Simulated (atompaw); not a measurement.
## Building the PAW (atompaw) potential for francium (PBE, scalar-relativistic).

The input file (atompaw 4.2.0.5):

```
Fr 87
GGA-PBE scalarrelativistic loggrid 2001 logderivrange -4 5 226
7 7 5 4 0 0
7 0 1
7 1 0
0 0 0
c
c
c
c
c
v
v
c
c
c
c
v
v
c
c
c
c
2
3.00 2.85 2.10 2.30
n
n
y
0.3
y
0.6
n
custom rrkj vanderbiltortho besselshape
bessel
3.00
3.00
2.85
3.00
3.00
3.00
PWSCFOUT
UPFDX 0.0125d0 UPFXMIN -7.d0 UPFZMESH 87.d0
END
```

Command:

```bash
atompaw < Fr.input > Fr.log
```

Output (summary file):

```
Completed calculations for Fr (AE)

 Exchange-correlation type: GGA, Perdew-Burke-Ernzerhof

 Radial integration grid is logarithmic
 r0 =   7.9439872E-05 h =   6.9112689E-03   n =      2001 rmax =   8.0000000E+01

 Scalar relativistic calculation

 AEatom converged in 109 iterations
   nz     =  87.00
   delta  =       1.160172401537E-14

 All Electron Orbital energies:
  n  l      occupancy      energy
  1  0      2.0000000E+00 -7.4542579E+03
  2  0      2.0000000E+00 -1.3636450E+03
  3  0      2.0000000E+00 -3.3637033E+02
  4  0      2.0000000E+00 -8.1383084E+01
  5  0      2.0000000E+00 -1.6300936E+01
  6  0      2.0000000E+00 -2.0914564E+00
  7  0      1.0000000E+00 -1.5945477E-01
  2  1      6.0000000E+00 -1.1521223E+03
  3  1      6.0000000E+00 -2.7678586E+02
  4  1      6.0000000E+00 -6.1890360E+01
  5  1      6.0000000E+00 -1.0550295E+01
  6  1      6.0000000E+00 -8.9726716E-01
  7  1      0.0000000E+00 -4.4502017E-02
  3  2      1.0000000E+01 -2.2077143E+02
  4  2      1.0000000E+01 -4.0818921E+01
  5  2      1.0000000E+01 -4.2350020E+00
  4  3      1.4000000E+01 -1.7946375E+01

 Total energy
   Total                    :   -48517.20280015064782

 ---
 Completed calculations for Fr (SC)

 Exchange-correlation type: GGA, Perdew-Burke-Ernzerhof

 Radial integration grid is logarithmic
 r0 =   7.9439872E-05 h =   6.9112689E-03   n =      2001 rmax =   8.0000000E+01

 Scalar relativistic calculation

 SCatom converged in   4 iterations
   nz     =  87.00
   delta  =       1.875750572708E-16

 Valence Electron Orbital energies:
  n  l      occupancy      energy
   6  0      2.0000000E+00 -2.0914564E+00
   7  0      1.0000000E+00 -1.5945477E-01
   6  1      6.0000000E+00 -8.9726717E-01
   7  1      0.0000000E+00 -4.4502018E-02

 Total energy
   Total                    :   -48517.20280014102900
   Valence                  :     -885.40972022558981

 PAW parameters:
       lmax =            2
         rc =    3.0016088881595420
        irc =         1526
   rc_shape =    2.8598473431756375
    rc_vloc =    2.1099463986248193
    rc_core =    2.3083021964670469
   Vloc: truncated form - Vps(r)=A.sin(qr)/r for r<rc
   Projector type: RRKJ pseudization + Vanderbilt ortho.
   Bessel compensation charge shape zeroed at   2.8598E+00

 Number of basis functions     6
 No.   n  nodes  l      Energy         Cp coeff         Occ
  1    6    5    0   -0.2091456E+01 -0.5518646E+01  0.2000000E+01
  2    7    6    0   -0.1594548E+00 -0.1137057E+02  0.1000000E+01
  3    6    4    1   -0.8972672E+00 -0.5085870E+02  0.6000000E+01
  4    7    5    1   -0.4450202E-01 -0.7456469E+03  0.0000000E+00
  5  999    3    2    0.3000000E+00  0.3864291E+03  0.0000000E+00
  6  999    4    2    0.6000000E+00  0.2279534E+03  0.0000000E+00

 Eigenvalues of overlap operator (in the basis of projectors):
    1        7.97626386E-02
    2        2.86955744E-01
    3        3.41123927E-01
    4        1.47723173E+01
    5        3.28843463E+02
    6        3.94663861E+02

 Orbital leakage outside PAW augmentation regions
   orb  is_core?  %out_of_sphere
   1 0    T           0.00
   2 0    T           0.00
   3 0    T          -0.00
   4 0    T           0.00
   5 0    T           0.00
   6 0    F           3.23
   7 0    F          93.42
   2 1    T           0.00
   3 1    T          -0.00
   4 1    T          -0.00
   5 1    T           0.00
   6 1    F          16.23
   7 1    F          97.93
   3 2    T           0.00
   4 2    T           0.00
   5 2    T           0.03
   4 3    T           0.00

 Summary of PAW energies
   Total valence energy     :   -885.41540515657334
   Smooth energy            :     15.30748330813555
   One center               :   -900.72288846470894
   Smooth kinetic           :     12.27643776616215
   Vloc energy              :      4.00306907244150
   Smooth exch-corr         :    -10.19428475033268
   One-center xc            :   -845.54143495617745
```

The run took about 2.5 min on one core of a shared server CPU.
